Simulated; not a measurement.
The numbers below are computed, except where a source is named.
U XLV, configuration [Kr] 4d10 4f1 7p1 (not the ground configuration). Code: a radial shooting solver on a logarithmic mesh with Libxc functionals. Model: scalar-relativistic Kohn-Sham, SCAN, spin-polarised, spherical densities, finite nucleus; open shells are filled with parallel spins first (spin-orbit coupling, left out, can overturn this in heavy ions); meta-GGA in the generalised Kohn-Sham scheme; Fermi nuclear charge, rms radius 5.8571 fm.

Unscreened Slater integrals over Kohn-Sham orbitals (cm^-1). They are taken over the spin-up orbitals.

| integral | value |
|---|---|
| F0(7p,7p) | 154500 |
| F2(7p,7p) | 81704 |
| F0(7p,4f) | 212930 |
| F2(7p,4f) | 38284 |
| G2(7p,4f) | 7631.3 |
| G4(7p,4f) | 8261.1 |
| F0(7p,4d) | 211400 |
| F2(7p,4d) | 40108 |
| G1(7p,4d) | 7584.3 |
| G3(7p,4d) | 8755.0 |
| F0(7p,4p) | 211480 |
| F2(7p,4p) | 40038 |
| G0(7p,4p) | 5771.1 |
| G2(7p,4p) | 8507.0 |
| F0(4f,4f) | 666980 |
| F2(4f,4f) | 358720 |
| F4(4f,4f) | 235560 |
| F6(4f,4f) | 172850 |
| F0(4f,4d) | 632400 |
| F2(4f,4d) | 315100 |
| F4(4f,4d) | 204620 |
| G1(4f,4d) | 316980 |
| G3(4f,4d) | 221030 |
| G5(4f,4d) | 163140 |
| F0(4f,4p) | 633260 |
| F2(4f,4p) | 319540 |
| G2(4f,4p) | 249790 |
| G4(4f,4p) | 184580 |
| F0(4d,4d) | 613770 |
| F2(4d,4d) | 312710 |
| F4(4d,4d) | 212970 |
| F0(4d,4p) | 613800 |
| F2(4d,4p) | 314310 |
| G1(4d,4p) | 391340 |
| G3(4d,4p) | 250620 |
| F0(4p,4p) | 615550 |
| F2(4p,4p) | 320340 |

Derived for the open shells (J is the average intra-shell exchange parameter used in DFT+U). 4f: F4/F2 = 0.657, F6/F2 = 0.482, J = (286 F2 + 195 F4 + 250 F6)/6435 = 29800 cm^-1. 7p: J = F2/5 = 16340 cm^-1.

The calculation behind this took 0.18 s (wall time) on one thread (processor not recorded).
